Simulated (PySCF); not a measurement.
Pa⁸⁹⁺ (protactinium, charge +89): BHandHLYP calculation

Configuration: 1s2, closed-shell 1S. Calculation: PySCF 2.14, in an uncontracted even-tempered set (16 s from 330 bohr⁻², ratio 2.2; 7 p from 490 bohr⁻², ratio 2.4; 4 d from 1500 bohr⁻², ratio 2.4; 3 f from 2200 bohr⁻², ratio 2.4; 3 g from 3300 bohr⁻², ratio 2.4); scalar relativity by spin-free X2C-1e.

```
Total energy                : -9389.38 hartree
One-electron energy         : -9463.71 hartree
Hartree (Coulomb) energy    : 151.54 hartree
Exchange-correlation energy : -77.21 hartree
⟨S²⟩                        : 0.0000
⟨L²⟩                        : 0.000
Sum of ⟨r⟩                  : 0.02573 bohr
Sum of ⟨r²⟩                 : 0.0004769 bohr²
```

```json
{"shell": "1s", "electrons": "2", "mean orbital energy (hartree)": "-4642.96684", "rms radius, mean of both spins (bohr)": "0.0154"}
```

Densities and radii are taken from the X2C orbitals without a picture-change correction, which distorts them close to the nucleus.
